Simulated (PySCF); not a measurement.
**Working out the ionisation energy of Rn**

Rn [Rn] (1S) → Rn⁺ [Xe] 4f14 5d10 6s2 6p5 (2P). Computed with PySCF 2.14 in cc-pVTZ-PP with ECP60MDF (5s4p3d1f, 39 functions), with scalar relativity through the core potential. Frozen: 5s2 5p6 5d10. Energies in hartree (1 hartree = 27.21139 eV):

```csv
part,Rn (lower),Rn⁺ (upper)
UHF,-287.542779,-287.144288
CCSD correlation,-0.139673,-0.115121
(T),-0.003901,-0.002742
```

Q: What does Hartree-Fock give?

A: (-287.144288) − (-287.542779) = 0.398491 hartree = 10.843 eV.

Q: What do CCSD and CCSD(T) give?

A: The CCSD correlation energies differ by 0.024552 hartree = 0.668 eV and the triples by 0.001159 hartree = 0.032 eV, so CCSD gives 11.511 eV and CCSD(T) 11.543 eV.

Reference: 10.748 eV (measured; NIST Atomic Spectra Database, ionization energies), between the lowest levels; spin-orbit coupling is absent from the calculation.

What remains against the reference includes basis incompleteness, the frozen core and higher excitations.

Of two of the runs behind this (PySCF), the shorter took 0.13 s of wall time and the longer 0.43 s, on one thread of Arm Neoverse V1. The hosts were shared with other jobs, which can slow a run. Work shared with other runs, such as the integrals, isn't counted.
